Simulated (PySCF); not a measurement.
Broadened absorption spectrum of Ga(CO)Et3

Compound: Ga(CO)Et3, C7H15GaO.
Bonds: Ga1–C2, Ga1–C4, Ga1–C11, Ga1–C18, C2–O3, C4–C5, C11–C12, C18–C19. Hydrogens: H6, H7 on C4; H8, H9, H10 on C5; H13, H14 on C11; H15, H16, H17 on C12; H20, H21 on C18; H22, H23, H24 on C19.

Computed with TDDFT PBE0/def2-SVPD, vertical, gas phase, core orbitals frozen in the response (PySCF). Geometry: PBE0-D3(BJ)/def2-SVP, one conformer, isolated molecule. Relativistic effects, spin–orbit coupling among them, are left out although an element past zinc is present.

Each state is given a Gaussian of 0.25 eV full width at half maximum, with ε(max) = 2.175×10⁸ f / Δν̃ (Δν̃ the width in cm⁻¹). The width is an assumption, not a result. The curve ends short of the highest state used, and states not computed would add to its high-energy end.

E (eV), ε (L mol⁻¹ cm⁻¹) and a bar:
```
     3.44          1 
     3.55         27 
     3.67        376 ##
     3.78       1542 #########
     3.89       2988 #################
     4.01       5003 ############################
     4.12       5326 ##############################
     4.24       1977 ###########
     4.35        265 #
     4.47          9 
     4.58          0 
     4.69          0 
     4.81          0 
     4.92          0 
     5.04          0 
     5.15          0 
     5.26          0 
     5.38          0 
     5.49          5 
     5.61        139 #
     5.72       1014 ######
     5.83       2721 ###############
     5.95       3427 ###################
     6.06       3700 #####################
```

Question: Where are the band maxima, and which computed states make them?

Answer: 304 nm (4.08 eV), ε about 5700, made up of S4 (94%) (ε in L mol⁻¹ cm⁻¹; maxima over ε = 5, shares over 10%). At its high-energy end, 6.06 eV, the curve is still rising (ε about 3700, from S6, S7 and S8). The states used: S1 3.81 eV (f 0.0019); S2 3.86 eV (f 0.0059); S3 3.88 eV (f 0.012); S4 4.09 eV (f 0.050); S5 5.86 eV (f 0.015); S6 5.90 eV (f 0.011); S7 6.09 eV (f 0.015); S8 6.12 eV (f 0.015); S9 6.41 eV (f 0.012); S10 6.48 eV (f 0.0003); S11 6.51 eV (f 0.019); S12 6.52 eV (f 0.0030); S13 6.55 eV (f 0.0004); S14 6.59 eV (f 0.0028); S15 6.66 eV (f 0.0051).

Question: Does any computed singlet lie in the visible range?

Answer: No computed singlet lies in the visible range (380 to 750 nm); the lowest, at 325 nm, stands 0.55 eV above its violet end (3.26 eV).

Question: On this curve, what absorbance would a 10⁻⁴ mol/L sample give at 355 nm over a 1 cm path?

Answer: 355 nm is 3.493 eV, where ε is about 5 L mol⁻¹ cm⁻¹, so A = ε c l ≈ 0.0005 (Beer–Lambert, with the gas-phase spectrum and the assumed width).

Question: What would ε be at 4.08 eV, the highest of these maxima, with half the width (0.125 eV)?

Answer: About 10700 L mol⁻¹ cm⁻¹ against 5700, a factor of about 1.9; a lone state at its own centre would give exactly 2.

The TDDFT PBE0/def2-SVPD run behind this (24 atoms in its input) took 1.8 min of wall time on 2 threads of Intel Xeon Platinum 8259CL, with a peak memory of 2 GiB. The host was shared with other jobs.
